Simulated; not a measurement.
Reaction (formal exchange of groups at the Si–Si bond): `C[Si]1([SiH3])[BH][AlH]1` + `C1[SiH2]S1` → `[SiH3][SiH]1CS1` + `C[SiH]1[BH][AlH]1`

Isolated molecules relaxed with PBE0-D4/def2-TZVP; ΔE leaves out vibrations. CCSD(T)/CBS adds triple-zeta CCSD(T) − MP2 to the extrapolated MP2 energy (def2 sets, frozen cores). Functionals use def2-TZVPP. Close contacts that the SMILES don't draw, and that count in the energies: H···Al 1.90 Å in `C[Si]1([SiH3])[BH][AlH]1`.

(1) Is it downhill or uphill in electronic energy at CCSD(T)/CBS, and by how much? (Estimate.)

(2) What do these levels give: LDA (SPW92), r2SCAN0-D4, revPBE, MP2/def2-SVP, HF/def2-TZVPP, MP2/CBS(def2)? (Best estimate.)

(3) What do rigid-rotor, harmonic-oscillator terms from PBE0-D4/def2-TZVP frequencies (298.15 K, 1 bar) make of the CCSD(T)/CBS value? (An estimate is asked.)

Largest T1 diagnostic among the species: 0.016.

Results:

(1) Computed: Uphill: ΔE = +0.46 eV.

(2) The program gave: LDA (SPW92) 0.49, r2SCAN0-D4 0.50, revPBE 0.44, MP2/def2-SVP 0.43, HF/def2-TZVPP 0.38, MP2/CBS(def2) 0.47 eV.

(3) The calculation gave: ΔZPE = -0.04 eV, ΔH = +0.44 eV, ΔS = 17 J/(mol·K), ΔG = +0.39 eV.

At CCSD(T), def2-SVP lies −0.03 eV from the extrapolated value and def2-TZVPP −0.01 eV. In def2-TZVPP, CCSD(T) changes the Hartree–Fock value by +0.07 eV (the triples alone add +0.02 eV) and MP2 changes it by +0.09 eV. Leaving LDA and LC-ωPBE aside and taking each functional with its dispersion term where it has one, the values, not all of them listed here, spread over 0.17 eV, from BLYP-D4 to B97M-V. LDA lies +0.03 eV from PBE without D4.

Wall-clock times of runs on species here (7 to 13 atoms): BLYP-D4/def2-TZVPP single point (4 runs), 1.9 to 3.8 s each; PBE0-D4/def2-TZVPP single point (4 runs), 2.8 to 5.5 s each; B97M-V/def2-TZVPP single point (4 runs), 6.5 to 16 s each; PBE0-D4/def2-TZVP vibrational analysis (4 runs), 1.8 to 3 min each. They ran on 2 to 4 threads of various AMD EPYC, Arm Neoverse and Intel Xeon processors (where recorded). Some hosts were shared, and the program was a development build.
